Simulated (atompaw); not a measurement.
## LDA (PW92) PAW (atompaw) dataset for Eu (Z = 63), scalar-relativistic all-electron reference.

```json
{
 "Element": "Eu (Z = 63)",
 "Generator": "atompaw 4.2.0.5",
 "Type": "PAW",
 "Functional": "LDA (PW92)",
 "Relativity": "scalar-relativistic",
 "Frozen core": "[Xe]",
 "Valence charge": "9",
 "Reference configuration": "4f7 5d0 6s2 6p0",
 "Partial waves": "6s (bound): rc 2.90 bohr; 6s channel at 2.6 Ry: rc 2.90 bohr; 6p (bound, empty): rc 3.00 bohr; 6p channel at 0.25 Ry: rc 3.00 bohr; 5d (bound, empty): rc 3.00 bohr; 5d channel at 2.25 Ry: rc 3.00 bohr; 4f (bound): rc 1.50 bohr; 4f channel at 3.55 Ry: rc 1.50 bohr",
 "Local potential": "ultrasoft scheme with l = 4 at 0 Ry, radius 2.95 bohr",
 "Core correction": "smooth core density matched at 1.70 bohr",
 "Augmentation charge": "sinc compensation charge, radius 2.80 bohr; PAW radius 3.00 bohr; waves and projectors: custom rrkj gramschmidtortho"
}
```

Does this generation succeed?

No. atompaw 4.2.0.5 stopped with "atompaw: The overlap operator has at least one negative eigenvalue!": the overlap operator built from these waves and projectors is not positive definite.

Time and hardware: the atompaw run behind this lasted 76 s of wall time on one thread (processor not recorded).
